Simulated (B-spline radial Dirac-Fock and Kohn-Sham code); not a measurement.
The computed values come from a radial B-spline solver: Dirac-Fock orbitals of the configuration average with a finite nucleus.

**Question.** This computed X-ray form factor belongs to an atom or ion in its tabulated ground configuration. Which?

| sin θ/λ (Å⁻¹) | f₀ |
| --- | --- |
| 0.1 | 36.938 |
| 0.4 | 36.023 |
| 0.45 | 35.771 |
| 1.4 | 27.672 |
| 1.6 | 25.704 |
| 1.8 | 23.821 |
| 2.5 | 18.368 |
| 3 | 15.576 |
| 4 | 11.621 |

**Answer.** Mt⁷²⁺, with 37 electrons in [Kr] 4d1. f₀ tends to the number of electrons as s goes to zero, which the first rows give only roughly, and the rate of fall reflects the nuclear charge, 109.
